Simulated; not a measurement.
**MP2, SCS-MP2 and SOS-MP2 from spin components**

System: C₄H₇, charge -1, singlet, at a GFN2-xTB geometry (a gas-phase anion, which may not be bound at this level). Level: the program with MP2/pcseg-0. Sums are taken with unrounded values, so a last digit can differ.

Input for the program:
Input:
```yaml
crystal:
  periodic: [false, false, false]
  atoms:
    - {symbol: C, position_ang: [-0.19024082, 0.13060277, 1.42330928]}
    - {symbol: C, position_ang: [-0.00498966, 0.11664803, 0.05908609]}
    - {symbol: H, position_ang: [-0.28744948, 1.05632604, 1.97577308]}
    - {symbol: H, position_ang: [-0.20755370, -0.77968074, 2.01169741]}
    - {symbol: C, position_ang: [0.08676696, 1.20492954, -0.78061181]}
    - {symbol: H, position_ang: [0.17732246, 1.09117949, -1.85501323]}
    - {symbol: H, position_ang: [-0.03223483, 2.21755638, -0.41733078]}
    - {symbol: C, position_ang: [0.10356375, -1.24871026, -0.60034753]}
    - {symbol: H, position_ang: [0.36600386, -2.02101005, 0.12619141]}
    - {symbol: H, position_ang: [-0.84814294, -1.53662037, -1.06173446]}
    - {symbol: H, position_ang: [0.86145311, -1.24857125, -1.38819972]}
basis:
  gaussian:
    orbitals: pcseg-0.json
total_charge: -1
magnetization: {spin_polarized: false}
correlation: {method: mp2}
```
The basis file holds pcseg-0 in the JSON format of the Basis Set Exchange.

It gave an SCF energy of -155.008942 Eh, a same-spin correlation energy of -0.082057 Eh and an opposite-spin one of -0.282236 Eh.

Question: Work out the MP2, SCS-MP2 (6/5 and 1/3) and SOS-MP2 (1.3 and 0) correlation and total energies.

Answer: MP2: -0.282236 + (-0.082057) = -0.364293 Eh, total -155.373235 Eh, as the program printed. SCS-MP2: 1.2 × (-0.282236) + (-0.082057)/3 = -0.366036 Eh, total -155.374978 Eh. SOS-MP2: 1.3 × (-0.282236) = -0.366907 Eh, total -155.375849 Eh. Opposite spins carry 77 % of the MP2 correlation; same-spin pairs are already kept apart by exchange.
